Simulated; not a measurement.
CH₈BInSi, SMILES `[BH2][In]([CH3])[SiH3]`. Total charge 0; spin multiplicity 1. In takes the def2 core potential.

Z-matrix (Å, degrees):
```
C
In 1 2.164
H 1 1.092 2 108.9
H 1 1.092 2 109.4 3 117.4
H 1 1.089 2 112.4 3 -121.0
Si 2 2.596 1 113.1 3 -63.2
B 2 2.232 1 126.1 3 117.6
H 6 1.492 2 112.4 1 28.5
H 6 1.491 2 113.6 1 150.5
H 6 1.494 2 109.6 1 -90.2
H 7 1.198 2 122.0 1 91.3
H 7 1.198 2 121.9 1 -91.0
```

Problem. What are the harmonic wavenumbers in cm⁻¹ at PBE0-D4/def2-TZVP (finite differences of forces, unscaled)? (Estimate.)

Solution. The program gave: 14, 34, 73, 98, 105, 238, 275, 391, 442, 462, 499, 500, 663, 708, 820, 862, 936, 944, 1138, 1184, 1445, 1449, 2184, 2196, 2203, 2565, 2651, 3054, 3137, 3162.

Wall-clock time of a run on this molecule: PBE0-D4/def2-TZVP vibrational analysis, 2.2 min. It ran on 4 threads of Intel Xeon Platinum 8488C. Shared host; development build.
